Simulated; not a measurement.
Energy profile

The step: C₂H₈AlN ([CH3][N]([CH3])[AlH2]) + H₂ → C₂H₇N (CNC) + AlH₃ (still joined by a long Al–N bond); bonds formed: Al1–H8, N2–H7; bonds broken: H7–H8; bonds weakened to dative contacts: Al1–N2 (atoms numbered as in the saddle structure below).

```xyz
14
angstrom
Al -1.2997 0.9337 0.7168
N 0.1039 -0.0742 -0.0585
C 0.6320 -1.2490 0.5978
C 0.3462 -0.0536 -1.4834
H -2.1594 1.7773 -0.3139
H -1.8263 0.3799 2.1055
H 0.4610 1.1709 0.6102
H 0.1766 1.9573 1.1055
H 0.5022 -1.1703 1.6796
H 0.1248 -2.1661 0.2692
H 1.7027 -1.3715 0.3927
H 0.0053 0.8923 -1.9127
H -0.1851 -0.8642 -2.0024
H 1.4157 -0.1625 -1.7065
```

Electronic energies by CCSD(T) at an estimated basis limit (MP2 extrapolated from triple and quadruple zeta, plus CCSD(T) − MP2 in triple zeta), on PBE0-D4/def2-TZVP structures; C2H10AlN, closed shell; no counterpoise correction. Basis: def2-TZVPP and def2-QZVPP; cores frozen in the correlated methods. Extrapolation: Hartree–Fock as exp(−7.88 √X), correlation as X^−2.97.

(1) Give the profile in kcal/mol, counted from the separated reactants. (Judge from chemistry; the value comes from the calculation.)

No T1 diagnostic of these runs exceeds 0.013.

Answers

(1) Computed:
| point | kcal/mol |
| --- | --- |
| separated: C2H8AlN (linked as [CH3][N]([CH3])[AlH2]; Al1, N2, C3, C4, H5, H6, H9, H10, H11, H12, H13, H14; singlet) + H2 (H7, H8; singlet) | 0.00 |
| start structure | -0.63 |
| saddle | 20.13 |
| end structure | -15.41 |
| separated: AlH3 (Al1, H5, H6, H8; singlet) + C2H7N (linked as [CH3][NH][CH3]; N2, C3, C4, H7, H9, H10, H11, H12, H13, H14; singlet) | 19.84 |

For scale, one of the runs: CCSD(T)/def2-TZVPP, 275 basis functions, launched by `dft run in.yaml --threads 4 --pin off --events-out ev --progress --plain --max-ram 9574MiB`. Hardware: 4 CPU threads of an Arm Neoverse V1, shared host. Wall time 3.2 min; peak host memory 7.4 GiB.
